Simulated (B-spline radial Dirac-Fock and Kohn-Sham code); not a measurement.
The computed values come from a radial atomic solver: ΔSCF Dirac-Fock with Breit, self-energy and vacuum polarisation, finite nucleus, configuration average. Electron correlation is not included.

**Question.** An atom or ion in its tabulated ground configuration has these computed binding energies (the last is its least bound level). Which is it?

| level | binding energy (eV) |
| --- | --- |
| 2p1/2 | 28572.2 |
| 2p3/2 | 22166.6 |
| 3s | 8000.6 |
| 3p1/2 | 7554.9 |
| 4p1/2 | 2207.8 |
| 5p3/2 | 595.3 |
| 5f | 288.2 |

**Answer.** No¹⁵⁺: Z = 102 with 87 electrons, [Xe] 4f14 5d10 5f7 6s2.

**Question.** An atom or ion in its tabulated ground configuration has these computed binding energies (the last is its least bound level). Which is it?

| level | binding energy (eV) |
| --- | --- |
| K | 119950.1 |
| L2 | 22870.6 |
| L3 | 18875.9 |
| M1 | 6982.5 |
| M2 | 6609.6 |
| N1 | 2667.9 |
| N6,7 | 1565.6 |

**Answer.** Np³⁶⁺: Z = 93 with 57 electrons, [Kr] 4d10 4f11. The hydrogen-like estimate √(E/Ry) = 93.9 for the K level lies 0.9 above Z (screening lowers it, relativity raises it); the outermost level, at 1565.6 eV, points to the charge.

**Question.** An atom or ion in its tabulated ground configuration has these computed binding energies (the last is its least bound level). Which is it?

```csv
level,binding energy (eV)
1s,33371.3
2s,7896.2
2p,7617.6
```

**Answer.** Sn⁴⁵⁺: Z = 50 with 5 electrons, [He] 2s2 2p1. The hydrogen-like estimate √(E/Ry) = 49.5 for the K level lies 0.5 below Z (screening lowers it, relativity raises it); the outermost level, at 7617.6 eV, points to the charge.

**Question.** An atom or ion in its tabulated ground configuration has these computed binding energies (the last is its least bound level). Which is it?

```
level  binding energy (eV)
   1s             146100.7
3p3/2               6142.8
3d5/2               5199.6
4d5/2               1606.2
   5s               1016.0
5p3/2                814.9
5d5/2                658.3
```

**Answer.** Md²³⁺: Z = 101 with 78 electrons, [Xe] 4f14 5d10. The hydrogen-like estimate √(E/Ry) = 103.6 for the K level lies 2.6 above Z (screening lowers it, relativity raises it); the outermost level, at 658.3 eV, points to the charge.

**Question.** Identify the element and charge state from the binding energies below (tabulated ground configuration; the least bound level is included).

```
level  binding energy (eV)
    K             161098.9
   L1              35251.1
   L2              34257.0
   L3              27141.3
   M1              12288.4
   N2               5638.5
 N4,5               4694.5
```

**Answer.** Rf⁶⁷⁺: Z = 104 with 37 electrons, [Kr] 4d1. The hydrogen-like estimate √(E/Ry) = 108.8 for the K level lies 4.8 above Z (screening lowers it, relativity raises it); the outermost level, at 4694.5 eV, points to the charge.
